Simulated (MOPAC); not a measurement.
MOPAC input (AM1):

```
AM1 FORCE THERMO(298,298) PRECISE LET UHF MS=0.5 GEO-OK AUX(PRECISION=9) THREADS=1
GeI

Ge    0.00000000 1   -0.00000000 1   -1.52998971 1
I    -0.00000000 1    0.00000000 1    0.89869025 1
```

The input geometry is not a stationary point of this calculation: the gradient norm is 11.2 kcal/mol/Å, and LET makes MOPAC go on regardless. The frequency and thermochemistry below hold for this bond length, not for the AM1 minimum.

From the last part of the output:

```
     I    2   1.284752   1.584733

          HEAT OF FORMATION =      91.323028 KCALS/MOLE

          ZERO POINT ENERGY       0.311 KCAL/MOL

           NORMAL COORDINATE ANALYSIS (Total motion = 1 Angstrom)

   Root No.       1

                 1 Sig

                 217.3

           1    0.6361
           2   -0.0000
           3   -0.0000
           4   -0.3639
           5    0.0000
           6    0.0000

           MASS-WEIGHTED COORDINATE ANALYSIS (NORMAL COORDINATES)

   Root No.       1

                 1 Sig

                 217.3

           1    0.7976
           2   -0.0000
           3   -0.0000
           4   -0.6032
           5    0.0000
           6    0.0000

          DESCRIPTION OF VIBRATIONS

 VIBRATION          1    1Sig        ATOM PAIR     ENERGY CONTRIBUTION    RADIAL
 FREQUENCY           217.27         Ge1 -- I 2        +100.0% (100.0%)    100.0%
 TRANSITION DIPOLE   2.5465
 TRAVEL (Ang.)       0.0820
 REDUCED MASS       46.1767
 EFFECTIVE MASS     90.6090
 FORCE CONSTANT      1.2844

      SYMMETRY NUMBER FOR POINT-GROUP C*v =  1

          SYSTEM IS A GROUND STATE

 GeI

          MOLECULE IS LINEAR

          THERE ARE  1 GENUINE VIBRATIONS IN THIS SYSTEM
          THIS THERMODYNAMICS CALCULATION IS LIMITED TO
          MOLECULES WHICH HAVE NO INTERNAL ROTATIONS

                    CALCULATED THERMODYNAMIC PROPERTIES
                                          *
   TEMP. (K)   PARTITION FUNCTION   H.O.F.    ENTHALPY  HEAT CAPACITY ENTROPY
                                   KCAL/MOL   CAL/MOLE    CAL/K/MOL  CAL/K/MOL

 298.00  VIB.     0.1539D+01                   334.9127     1.8146     1.9808
         ROT.     0.3346D+04                   592.1869     1.9872    18.1147
         INT.     0.5151D+04                   927.0996     3.8018    20.0955
         TRA.     0.2724D+28                  1480.4672     4.9680    41.7744
         TOT.                       91.323    2407.5668     8.7698    61.8698

   *: NOTE: HEATS OF FORMATION ARE RELATIVE TO THE
            ELEMENTS IN THEIR STANDARD STATE AT 298K
              (=  Standard Enthalpy of Formation).

            Hvib:  Zero-point energy is not included.
                   frequencies of less than zero cm-1 are not included.
            Hrot = (3/2)RT
            Htra = (3/2)RT + pV = (5/2)RT

            Heat capacity is Cp, not Cv

          For more information, see: HTTP://OpenMOPAC.net/Manual/thermochemistry.html

           FORCE CONSTANT IN CARTESIAN COORDINATES (Millidynes/A)

    ATOM   CHEMICAL       X               Y               Z
   NUMBER   SYMBOL  FORCE CONSTANT  FORCE CONSTANT  FORCE CONSTANT

      1      Ge        1.284374        0.021615        0.021615
      2       I        1.284374        0.021615        0.021615

 **********************
 *                    *
 * JOB ENDED NORMALLY *
 *                    *
 **********************

 == MOPAC DONE ==
```
